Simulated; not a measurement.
Reactions of CH7ClGeSi (`ClC[SiH2][GeH3]`).

Isolated molecules relaxed with PBE0-D4/def2-TZVP; ΔE leaves out vibrations. CCSD(T)/CBS adds triple-zeta CCSD(T) − MP2 to the extrapolated MP2 energy (def2 sets, frozen cores). This one scheme is used for every species. Functionals use def2-TZVPP. For Br, Ga, Ge outer-core shells are correlated without core-valence functions, which leaves a few kJ/mol of doubt a bond. Scalar relativity is left out up to krypton. Each species was taken in one conformer, which may not be the lowest. Close contacts that the SMILES don't draw, and that count in the energies: Ga···O 2.32 Å in `C[CH](O)[GaH2]`; O···Ga 2.40 Å in `C[CH]([GaH2])O[SiH2][GeH3]`.

| reaction | CCSD(T)/CBS(def2) (kJ/mol) |
| --- | --- |
| `ClC[SiH2][GeH3]` + CH₃NH₂ → `CN[SiH2]CCl` + GeH₄ | -37 |
| `ClC[SiH2][GeH3]` + `C[SiH2]C` → `C[SiH](C)CCl` + `[SiH3][GeH3]` | ? |
| `ClC[SiH2][GeH3]` + PH₃ → `P[SiH2]CCl` + GeH₄ | -5 |
| `ClC[SiH2][GeH3]` + H₂O → `O[SiH2]CCl` + GeH₄ | ? |
| `ClC[SiH2][GeH3]` + NH₃ → `NC[SiH2][GeH3]` + HCl | 23 |
| `ClC[SiH2][GeH3]` + H₂ → `[SiH3][GeH3]` + `CCl` | -28 |
| `ClC[SiH2][GeH3]` + HBr → `ClC[SiH2]Br` + GeH₄ | -77 |
| `ClC[SiH2][GeH3]` + `C[CH](O)[GaH2]` → `C[CH]([GaH2])O[SiH2][GeH3]` + `CCl` | -93 |
| `ClC[SiH2][GeH3]` + `ClCCl` → `ClCC(Cl)Cl` + `[SiH3][GeH3]` | ? |
| `ClC[SiH2][GeH3]` + SiH₄ → `[SiH3][SiH2][GeH3]` + `CCl` | -16 |

(1) Fill in the missing values. (An estimate is asked.)

Largest T1 diagnostic: 0.013, for `C[CH](O)[GaH2]`.

Answers

(1) The calculation gave: `ClC[SiH2][GeH3]` + `C[SiH2]C` → `C[SiH](C)CCl` + `[SiH3][GeH3]`: -8.9 kJ/mol; `ClC[SiH2][GeH3]` + H₂O → `O[SiH2]CCl` + GeH₄: -75.1 kJ/mol; `ClC[SiH2][GeH3]` + `ClCCl` → `ClCC(Cl)Cl` + `[SiH3][GeH3]`: +17.6 kJ/mol.

Wall-clock times of runs on species here (2 to 17 atoms): PBE0-D4/def2-TZVPP single point (24 runs), 0.05 to 7 s each on 2 to 4 threads, plus one NVIDIA H100 GPU for one of the runs; PBE0-D4/def2-TZVP vibrational analysis (18 runs), 0.15 s to 3.4 min each on 2 to 4 threads, plus one NVIDIA H100 GPU for one of the runs. They ran on various AMD EPYC, Arm Neoverse and Intel Xeon processors (where recorded). Some hosts and some GPUs were shared with other jobs. The program was a development build.
